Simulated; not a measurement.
The gradient vanishes at this geometry of Be3O3.

```xyz
6

Be     0.0080     0.0000     1.4127
O      1.1794     0.0000     0.5667
Be    -0.0026     0.8587    -0.4573
O     -1.1728     0.0000     0.5801
Be    -0.0026    -0.8587    -0.4573
O     -0.0094     0.0000    -1.6449
```
Charge 0, spin multiplicity 1.

**Question.** A frequency calculation with PBE0-D3(BJ)/def2-TZVP, restricted follows. What does it show?

**Answer.** First-order saddle, 422i cm⁻¹. Modes (cm⁻¹): 422i, 295, 336, 451, 525, 578, 630, 964, 987, 1089, 1222, 1257. The lowest imaginary mode moves mainly Be3, Be5. Stepping along it and relaxing lowers the energy by 381.4 kJ/mol: the atoms rearrange to a planar six-membered ring of alternating Be and O (6 Be–O bonds, with 3 short Be–Be contacts across the ring), and the point group is then D3h (minimum). The finite-difference Hessian keeps the D3 coordination weights fixed. The multiplicity was held at 1; other spin states were not compared, and one may lie lower.
